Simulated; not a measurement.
All-electron atom: Rf III in [Rn] 5f14 6d0.5 7s1.5 (fractional occupations, a model configuration). Method: scalar-relativistic Kohn-Sham, LDA (Slater exchange, Perdew-Wang correlation), spin-polarised, spherical densities, point nucleus; open shells are filled with parallel spins first (spin-orbit coupling, left out, can overturn this in heavy ions); computed with a radial shooting solver on a logarithmic mesh with Libxc functionals.

Unscreened Slater integrals over Kohn-Sham orbitals (cm^-1). They are taken over the spin-up orbitals.

F0(6d,6d): 88150
F2(6d,6d): 46655
F4(6d,6d): 30916
F0(6d,7s): 76622
G2(6d,7s): 30603
F0(6d,5f): 110690
F2(6d,5f): 32018
F4(6d,5f): 15990
G1(6d,5f): 14591
G3(6d,5f): 11550
G5(6d,5f): 8868.7
F0(6d,6p): 103760
F2(6d,6p): 48346
G1(6d,6p): 52274
G3(6d,6p): 32644
F0(7s,7s): 70143
F0(7s,5f): 88590
G3(7s,5f): 4709.9
F0(7s,6p): 84551
G1(7s,6p): 10315
F0(5f,5f): 212600
F2(5f,5f): 105870
F4(5f,5f): 69439
F6(5f,5f): 51131
F0(5f,6p): 158000
F2(5f,6p): 66120
G2(5f,6p): 38872
G4(5f,6p): 29294
F0(6p,6p): 136550
F2(6p,6p): 74645

Derived for the open shells (J is the average intra-shell exchange parameter used in DFT+U). 6d: Racah B = F2/49 - 5 F4/441 = 601.6 cm^-1, C = 35 F4/441 = 2454 cm^-1, C/B = 4.08, F4/F2 = 0.663, J = (F2 + F4)/14 = 5541 cm^-1.

Cost: the calculation behind this took 0.4 s of wall time on one thread (processor not recorded).
